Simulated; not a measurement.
The numbers below are computed, except where a source is named.
U30+, configuration [Kr] 4d10 4f14 5s2. Code: a radial shooting solver on a logarithmic mesh with Libxc functionals. Model: scalar-relativistic Kohn-Sham, r2SCAN, spin-polarised, spherical densities, finite nucleus; meta-GGA in the generalised Kohn-Sham scheme; Fermi nuclear charge, rms radius 5.8571 fm.

Radial electron density D(r) = 4 pi r^2 rho(r):

```
   r/bohr * D(r) (the largest magnitude, 178, reaches the edge; | marks zero)
 0.000803 |    *
 0.001046 |      *
 0.001351 |         *
 0.001745 |             *
 0.002272 |                 *
 0.002935 |                      *
 0.003791 |                            *
 0.004936 |                                  *
 0.006377 |                                      *
 0.008237 |                                        *
  0.01073 |                                       *
  0.01385 |                                    *
   0.0179 |                                   *
   0.0233 |                                       *
   0.0301 |                                               *
  0.03889 |                                                      *
  0.05063 |                                                    *
  0.06541 |                                            *
  0.08449 |                                            *
     0.11 |                                                   *
   0.1421 |                                                *
   0.1836 |                                  *
   0.2371 |                                *
   0.3088 |                                    *
   0.3989 |                         *
   0.5152 |          *
   0.6709 |  *
   0.8667 |*
    1.119 *
    1.458 *
```

D(r) has 4 maxima, at r = 0.00857, 0.0425, 0.119, 0.297 bohr, and minima at 0.0173, 0.0755, 0.214 bohr, inside which lie 1.84, 10.89, 30.46 electrons.

Cost: the calculation behind this needed 0.28 s of wall time on one thread (processor not recorded).
